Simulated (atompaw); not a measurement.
Building the PAW (atompaw) potential for Be (PBEsol, scalar-relativistic).

atompaw 4.2.0.5 was run on this input:

```
Be 4
GGA-PBESOL scalarrelativistic loggrid 1500 logderivrange -2 5 176
2 2 0 0 0 0
2 0 1
2 1 1
0 0 0
c
v
v
2
3.00 2.40 2.75 2.65
y
3
n
y
1.1
n
y
0.4
y
1.95
n
custom rrkj vanderbiltortho sinc
3 0 troulliermartins
1.45
3.00
3.00
3.00
3.00
3.00
PWSCFOUT
UPFDX 0.0125d0 UPFXMIN -7.d0 UPFZMESH 4.d0
END
```

Command:

```bash
atompaw < Be.input > Be.log
```

The program printed (summary file):

```
Completed calculations for Be (AE)

 Exchange-correlation type: GGA, Perdew-Burke-Ernzerhof modified (PBEsol)

 Radial integration grid is logarithmic
 r0 =   1.7861479E-03 h =   7.1445917E-03   n =      1500 rmax =   8.0000000E+01

 Scalar relativistic calculation

 AEatom converged in  22 iterations
   nz     =   4.00
   delta  =       5.877574689282E-18

 All Electron Orbital energies:
  n  l      occupancy      energy
  1  0      2.0000000E+00 -7.8558524E+00
  2  0      1.0000000E+00 -4.4872554E-01
  2  1      1.0000000E+00 -1.8343233E-01

 Total energy
   Total                    :      -28.80620544217217

 ---
 Completed calculations for Be (SC)

 Exchange-correlation type: GGA, Perdew-Burke-Ernzerhof modified (PBEsol)

 Radial integration grid is logarithmic
 r0 =   1.7861479E-03 h =   7.1445917E-03   n =      1500 rmax =   8.0000000E+01

 Scalar relativistic calculation

 SCatom converged in   1 iterations
   nz     =   4.00
   delta  =       1.852211097767E-19

 Valence Electron Orbital energies:
  n  l      occupancy      energy
   2  0      1.0000000E+00 -4.4872554E-01
   2  1      1.0000000E+00 -1.8343233E-01

 Total energy
   Total                    :      -28.80620544218059
   Valence                  :       -6.07568280323769

 PAW parameters:
       lmax =            2
         rc =    3.0104459872666647
        irc =         1041
   rc_shape =    2.4120060448830491
    rc_vloc =    2.7629529641547164
    rc_core =    2.6659315668838839
   Vloc: Norm-conserving Troullier-Martins with l= 3;e=   0.0000E+00
   Projector type: RRKJ pseudization + Vanderbilt ortho.
   Sinc^2 compensation charge shape zeroed at   2.4120E+00

 Number of basis functions     6
 No.   n  nodes  l      Energy         Cp coeff         Occ
  1    2    1    0   -0.4487255E+00 -0.1111321E+02  0.1000000E+01
  2  999    2    0    0.3000000E+01 -0.2859467E+00  0.0000000E+00
  3    2    0    1   -0.1834323E+00 -0.1460649E+02  0.1000000E+01
  4  999    1    1    0.1100000E+01 -0.4256126E+00  0.0000000E+00
  5  999    0    2    0.4000000E+00  0.9740731E+02  0.0000000E+00
  6  999    1    2    0.1950000E+01  0.1283100E+01  0.0000000E+00

 Eigenvalues of overlap operator (in the basis of projectors):
    1        1.22216999E-02
    2        1.61864817E-01
    3        2.34794430E-01
    4        9.40748018E+00
    5        1.06899282E+01
    6        1.12933803E+01

 Orbital leakage outside PAW augmentation regions
   orb  is_core?  %out_of_sphere
   1 0    T           0.00
   2 0    F          30.00
   2 1    F          44.93

 Summary of PAW energies
   Total valence energy     :     -6.07568380736968
   Smooth energy            :      1.08104102007560
   One center               :     -7.15672482744528
   Smooth kinetic           :      0.88628504120788
   Vloc energy              :     -0.03251209744146
   Smooth exch-corr         :     -0.64502249199213
   One-center xc            :     -4.49242910678651
```

The run took about 0.88 s on one core of a shared server CPU.
